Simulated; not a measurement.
Species: Pa-. Configuration: [Rn] 5f2 6d2 7s2.

Method: scalar-relativistic Kohn-Sham, r2SCAN, spin-polarised, spherical densities, finite nucleus; open shells are filled with parallel spins first (spin-orbit coupling, left out, can overturn this in heavy ions); meta-GGA in the generalised Kohn-Sham scheme; Fermi nuclear charge, rms radius 5.6995 fm; hard spherical wall at 15 bohr; computed with a radial shooting solver on a logarithmic mesh with Libxc functionals.

Energy parts (eV):
part                       energy
total                  -739982.19
kinetic                 865377.51
electron-nucleus      -1869283.26
Hartree                 276526.06
exchange-correlation    -12602.51

Orbitals (lengths in bohr, moments of r in powers of bohr):
orbital  occ.  eigenvalue (eV)   <1/r>
1s down     1        -113012.1   120.2
1s up       1        -113012.1   120.2
2s up       1        -21074.63   28.35
2s down     1        -21074.61   28.35
2p up       3        -17580.06   23.82
2p down     3        -17580.04   23.82
3s up       1        -5311.247   10.47
3s down     1        -5311.037   10.47
3p up       3        -4334.696   9.190
3p down     3        -4334.478   9.191
3d up       5        -3468.709   8.528
3d down     5        -3468.534   8.528
4s up       1        -1347.845   4.558
4s down     1        -1347.723   4.558
4p up       3        -1027.475   4.027
4p down     3        -1027.389   4.027
4d up       5        -697.6932   3.635
4d down     5        -697.5889   3.635
4f up       7        -346.9612   3.285
4f down     7        -346.7630   3.285
5s up       1        -293.9120   2.033
5s down     1        -293.2187   2.036
5p up       3        -195.9811   1.760
5p down     3        -195.0067   1.763
5d up       5         -90.2491   1.455
5d down     5         -88.9577   1.459
6s up       1         -42.0042  0.8660
6s down     1         -40.5590  0.8651
6p up       3         -18.5227  0.6885
6p down     3         -16.9831  0.6916
7s up       1          -0.3278  0.2820
7s down     1           0.5927  0.2361
6d up       2           1.8006  0.3534
7p up       0           2.1397  0.1676
7p down     0           2.4305  0.1591
5f up       2           2.5009  0.8376
6d down     0           3.0777  0.2658
7d up       0           3.7542  0.1439
5f down     0           4.2401  0.8231
6f up       0           4.4539  0.1107
7d down     0           4.9416  0.2287
6f down     0           5.6374  0.1431

The highest occupied level is 5f up at 2.501 eV. The configuration is held as typed, so some empty levels lie below it. The pressure on the wall is 0.00701 GPa.

Cost: the run behind this needed 0.61 s of wall time on one thread (processor not recorded).
